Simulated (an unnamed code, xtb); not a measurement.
# Two isomers of C6H10N+

Structure X: `C=C(C)C[N+]#CC`, a singlet. Structure Y: `CC#[N+]CC1CC1`, a singlet. Both are isolated ions in the gas phase, relaxed with B3LYP/def2-SVP; the shapes shown needn't be the lowest conformers.

X (Å):

```xyz
17

C    -0.0186    0.0126   -2.7327
C    -0.7770   -0.8255   -2.0150
C    -1.1806   -2.2071   -2.4553
C    -1.3308   -0.3511   -0.6822
C    -0.2595   -1.6665    1.2891
C     0.3574   -2.4014    2.3714
N    -0.7518   -1.0785    0.4321
H     0.3604   -0.2759   -3.7167
H     0.2373    1.0161   -2.3808
H    -0.8605   -2.9816   -1.7362
H    -0.7374   -2.4559   -3.4287
H    -2.2773   -2.2891   -2.5484
H    -2.4199   -0.5089   -0.6026
H    -1.1172    0.7114   -0.4940
H     1.3299   -2.7988    2.0378
H     0.5112   -1.7272    3.2299
H    -0.2988   -3.2346    2.6716
```

Y (Å):

```
atom    x (Å)    y (Å)    z (Å)
   C   1.4938  -2.9296   0.2119
   C   0.6199  -1.9053  -0.3164
   C  -0.9294  -0.0291  -1.2328
   C  -0.7896   1.2267  -0.4045
   C  -1.9806   2.1538  -0.3111
   C  -1.5478   1.3733   0.8954
   N  -0.0764  -1.0949  -0.7413
   H   1.8687  -2.6176   1.2003
   H   2.3436  -3.0769  -0.4746
   H   0.9339  -3.8738   0.3121
   H  -0.6413   0.1230  -2.2860
   H  -1.9552  -0.4299  -1.2120
   H   0.1974   1.6954  -0.4738
   H  -1.7766   3.2265  -0.3489
   H  -2.9081   1.8599  -0.8116
   H  -2.1846   0.5450   1.2223
   H  -1.0495   1.9016   1.7121
```

Q: Estimate which is lower in electronic energy at CCSD(T)/def2-SVP + ΔMP2/def2-TZVPP, and by roughly how much.

A: The CCSD(T)/def2-SVP + ΔMP2/def2-TZVPP calculation puts structure X lower, by 0.294 eV.

The same difference at several levels:

```csv
level,geometry,E(Y) − E(X) (eV),departure from the last row (eV),"job, with rough time for the two"
GFN2-xTB,GFN2-xTB,−0.082,−0.376,optimisation
HF/STO-3G,GFN2-xTB,−0.191,−0.485,"single point, 0.36 s"
r2SCAN-D4/def2-SVP,GFN2-xTB,+0.110,−0.184,"single point, 3.8 s"
B3LYP/def2-SVP,B3LYP/def2-SVP,+0.251,−0.043,"optimisation, 55 s"
HF/def2-SVP,B3LYP/def2-SVP,+0.261,−0.033,part of the CCSD(T) run
MP2/def2-SVP,B3LYP/def2-SVP,+0.146,−0.148,part of the CCSD(T) run
CCSD(T)/def2-SVP,B3LYP/def2-SVP,+0.253,−0.041,single point
CCSD(T)/def2-SVP + ΔMP2/def2-TZVPP,B3LYP/def2-SVP,+0.294,,"single point, 84 s"
```

As drawn, Y has 2 C–C in place of 1 C=C. Structure X has no ring, Y a 3-membered ring.

GFN2-xTB, HF/STO-3G put the two in the other order. The largest departure from CCSD(T)/def2-SVP + ΔMP2/def2-TZVPP is that of HF/STO-3G, 0.485 eV. A small imaginary or near-zero mode remains, so no thermal terms are given. The last row adds to CCSD(T) the change of the MP2 difference between the two basis sets, here +0.041 eV.

The correlated steps freeze 7 core orbitals. Programs: unnamed code, xtb 6.7.1; the last row on 4 threads of Arm Neoverse V1 on a shared host.
